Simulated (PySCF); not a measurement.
CF$_{3}$ (SMILES F[C](F)F), doublet, at a GFN2-xTB geometry.

The PySCF input:
```python
from pyscf import gto, scf, dft, solvent

mol = gto.M(
    atom='''
C     0.005522   -0.002982    0.309121
F    -0.016956    1.265312   -0.056212
F     1.101734   -0.617850   -0.094364
F    -1.088460   -0.645474   -0.055505
''',
    basis='6-31+g*',
    charge=0,
    spin=1,
    verbose=4,
)

mf = dft.UKS(mol)
mf.xc = 'm062x'
mf = mf.PCM()
mf.with_solvent.method = 'IEF-PCM'
mf.with_solvent.eps = 78.3553
mf.kernel()
mf.analyze()
```

Problem. Give the <S^2> at the level M062X/6-31+G*, IEF-PCM(water) run with PySCF.

Solution. 0.753

Problem. Give the total energy at the level M062X/6-31+G*, IEF-PCM(water).

Solution. -337.457109 Ha

These values belong to the state on which the SCF converged, which isn't shown to be the lowest.
